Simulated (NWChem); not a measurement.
Molecule: InNH4OCl2; SMILES of its parts N.[OH][In]([Cl])[Cl]

```xyz
9

In    -0.1283     0.0003     0.1683
Cl     1.0925     2.0095    -0.0229
Cl     1.0948    -2.0078    -0.0167
O     -1.8934     0.0017     1.1212
H     -1.8313     0.0435     2.0811
N     -1.3268    -0.0098    -1.7796
H     -2.2998    -0.0053    -1.4653
H     -1.1679    -0.8432    -2.3461
H     -1.1644     0.8149    -2.3577
```
Atoms are numbered in this order, from 1.

Program: NWChem. Medium grid unless said otherwise, to which SCAN and Minnesota functionals are sensitive. Geometry: optimised at PBE0/def2-SVP. Not confirmed as a minimum by frequencies. def2 effective core potentials on In; no spin-orbit coupling. B3LYP is NWChem's, with the RPA form of VWN correlation. Total energies of different functionals are on different scales.

```json
[
 {"level": "B3LYP/def2-SVP", "energy (Ha)": "-1242.7652", "highest occupied level (eV)": "-7.63", "orbital gap (eV)": "6.14", "dipole (D)": "4.85"},
 {"level": "PBE/def2-SVP", "energy (Ha)": "-1242.1435", "highest occupied level (eV)": "-6.23", "orbital gap (eV)": "4.13", "dipole (D)": "4.94"},
 {"level": "LC-BLYP (range parameter 0.33 per bohr)/def2-SVP", "energy (Ha)": "-1241.7146", "highest occupied level (eV)": "-10.19", "orbital gap (eV)": "10.88", "dipole (D)": "4.90"},
 {"level": "LDA (Slater exchange, PW92)/def2-SVP", "energy (Ha)": "-1238.3620", "highest occupied level (eV)": "-6.38", "orbital gap (eV)": "4.04", "dipole (D)": "4.96"},
 {"level": "M05-2X/def2-SVP", "energy (Ha)": "-1242.5815", "highest occupied level (eV)": "-9.62", "orbital gap (eV)": "9.47", "dipole (D)": "4.85"},
 {"level": "revPBE/def2-SVP", "energy (Ha)": "-1242.5040", "highest occupied level (eV)": "-6.19", "orbital gap (eV)": "4.17", "dipole (D)": "4.94"},
 {"level": "B3PW91/def2-SVP", "energy (Ha)": "-1242.6513", "highest occupied level (eV)": "-7.70", "orbital gap (eV)": "6.24", "dipole (D)": "4.93"},
 {"level": "M06-2X/def2-SVP", "energy (Ha)": "-1242.5329", "highest occupied level (eV)": "-9.56", "orbital gap (eV)": "9.30", "dipole (D)": "4.86"},
 {"level": "PW6B95/def2-SVP", "energy (Ha)": "-1243.6410", "highest occupied level (eV)": "-8.10", "orbital gap (eV)": "6.88", "dipole (D)": "4.85"}
]
```
